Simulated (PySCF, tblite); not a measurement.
Isomers of C6H15O2P. Calculated harmonic vibrations of the isolated species, GFN2-xTB (tblite), most abundant isotopes, no scaling. This tight-binding method is rough: wavenumbers can miss measured ones by several per cent, in bad cases by 10 to 20. Modes of hydrogen on phosphorus can be 10 to 20 % off. One conformer each.

Electronic energies: PBE0/pcSseg-1 single points on the GFN2-xTB geometries (PySCF, gas phase).

```
                SMILES  electronic energy, lowest = 0 (kcal/mol)
   CC[P@](=O)(CO)C(C)C                                       2.2
  CC(C)(C)C[P@H](=O)CO                                       9.4
   COCC[P@@H](=O)C(C)C                                      18.2
CC(C)(C)[P@@](C)(=O)CO                                       0.0
```

Q: How do GFN2-xTB zero-point energies change the relative energies?

A: 
```json
{"SMILES": "CC(C)(C)[P@@](C)(=O)CO", "ZPE (kcal/mol)": "127.1", "of it from modes above 1550 cm⁻¹": "65.1", "electronic (kcal/mol)": "0.0", "with ZPE, lowest = 0 (kcal/mol)": "0.0", "lowest mode (cm⁻¹)": "41", "rings": "0"}
{"SMILES": "CC[P@](=O)(CO)C(C)C", "ZPE (kcal/mol)": "127.7", "of it from modes above 1550 cm⁻¹": "64.9", "electronic (kcal/mol)": "2.2", "with ZPE, lowest = 0 (kcal/mol)": "2.8", "lowest mode (cm⁻¹)": "47", "rings": "0"}
{"SMILES": "CC(C)(C)C[P@H](=O)CO", "ZPE (kcal/mol)": "127.3", "of it from modes above 1550 cm⁻¹": "63.9", "electronic (kcal/mol)": "9.4", "with ZPE, lowest = 0 (kcal/mol)": "9.7", "lowest mode (cm⁻¹)": "59", "rings": "0"}
{"SMILES": "COCC[P@@H](=O)C(C)C", "ZPE (kcal/mol)": "127.3", "of it from modes above 1550 cm⁻¹": "62.9", "electronic (kcal/mol)": "18.2", "with ZPE, lowest = 0 (kcal/mol)": "18.5", "lowest mode (cm⁻¹)": "51", "rings": "0"}
```

The zero-point energies span 0.6 kcal/mol, from `CC(C)(C)[P@@](C)(=O)CO` to `CC[P@](=O)(CO)C(C)C`. The order is unchanged.

Q: And how do the electronic energies of GFN2-xTB itself compare?

A: `CC(C)(C)[P@@](C)(=O)CO` 0.0; `CC[P@](=O)(CO)C(C)C` 3.3; `CC(C)(C)C[P@H](=O)CO` 0.8; `COCC[P@@H](=O)C(C)C` 3.2 kcal/mol, lowest = 0. Against the energies above, taken from the same isomer `CC(C)(C)[P@@](C)(=O)CO`, the largest difference is 15.0 kcal/mol.

Q: What do entropy and thermal enthalpy add at 298.15 K and 1 bar (rigid rotor, harmonic oscillator, one conformer each)?

A: 
```csv
SMILES,point group,symmetry number,S (cal/(mol K)),H − H(0) (kcal/mol),ZPE + H − H(0) − TS (kcal/mol)
CC(C)(C)[P@@](C)(=O)CO,C1,1,109.3,8.71,103.2
CC[P@](=O)(CO)C(C)C,C1,1,110.6,8.68,103.4
CC(C)(C)C[P@H](=O)CO,C1,1,106.4,8.18,103.8
COCC[P@@H](=O)C(C)C,C1,1,109.1,8.35,103.1
```

Wall-clock times with 24 atoms in the input, where recorded: PBE0/pcSseg-1 NMR shielding in PySCF (4 runs), 46 s to 3.2 min each. They ran on one thread of AMD EPYC 9R14 or Intel Xeon 6975P-C (where recorded). Each time covers all that its run computed. Some hosts were shared, so the times are rough.
